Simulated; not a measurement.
Reaction (substitution at a C–F bond): `FC([SiH3])[SeH]` + NH₃ → `NC([SiH3])[SeH]` + H–F

Calculated with an electronic-structure code (gas phase, PBE0-D4/def2-TZVP geometries, no zero-point term in ΔE). CCSD(T)/CBS adds triple-zeta CCSD(T) − MP2 to the extrapolated MP2 energy (def2 sets, frozen cores). This one scheme is used for every species. DFT in def2-TZVPP. B3LYP here is the variant with VWN-RPA as its local correlation; programs differ in this. For Se outer-core shells are correlated without core-valence functions, which leaves a few kJ/mol of doubt a bond. Scalar relativity is left out up to krypton. One conformer a species, not always the lowest.

| level | ΔE (eV) |
| --- | --- |
| PBE | 0.01 |
| B3LYP | 0.05 |

What does CCSD(T)/CBS give? (Best estimate.)

The program gave: -0.14 eV. The listed levels differ from it by 0.15, 0.19 eV.

Largest T1 diagnostic among the species: 0.011.

The D4 term adds −0.09 eV with B3LYP and −0.05 eV with PBE0; it sums over pairs of atoms, weighted by their polarisabilities, and B3LYP, whose exchange is more repulsive, gets the larger term. From PBE to PBE0 (25 % exact exchange), in def2-TZVPP and without D4, ΔE moves by −0.06 eV. In def2-TZVPP, CCSD(T) changes the Hartree–Fock value by −0.16 eV (the triples alone add −0.01 eV) and MP2 changes it by −0.25 eV.

CCSD(T)/CBS has its own doubt, a few kJ/mol and more with outer-core shells, so smaller differences from it don't rank the levels.

Wall times of runs on species here (2 to 11 atoms): PBE0-D4/def2-TZVPP single point (4 runs), 0.15 to 3.6 s each; CCSD(T)/def2-TZVPP single point (4 runs), 0.25 s to 3 min each. They ran on 2 to 4 threads of AMD EPYC 7R13 or Arm Neoverse V1 (where recorded). Some hosts were shared, so the times are rough. The program was a development build.
